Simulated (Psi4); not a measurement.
Input for Psi4:
```
memory 2 GB

molecule {
0 4
  C     1.59120474   -0.30906457   -0.07423518
  C     0.14127741   -0.74696820   -0.19413812
  S    -1.00497093    0.59920090    0.15218980
  H     1.79862002    0.04821331    0.93193225
  H     2.24903285   -1.14856825   -0.29044018
  H     1.80540898    0.49349823   -0.77641106
  H    -0.08762157   -1.54584703    0.51354516
  H    -0.08079833   -1.09831398   -1.20342314
}

set basis def2-tzvp
set reference uks

energy('pbe')
print_variables()
```

**Question.** What total energy does PBE/def2-TZVP (Psi4 1.11) give?

**Answer.** -476.9294 Eh

**Question.** What is the computed dipole moment (PBE/def2-TZVP)?

**Answer.** 0.66 D

**Question.** What is the nuclear repulsion energy at this geometry?

**Answer.** 98.6246 Eh

The energy and dipole moment belong to the quartet set in the input, an excited spin state of the ethylthiyl radical (CH3CH2S), whose ground state is a doublet. The nuclear repulsion energy depends on the geometry alone.

**Question.** Roughly what does it cost on one core?

**Answer.** about 11 core-seconds (a rough figure).
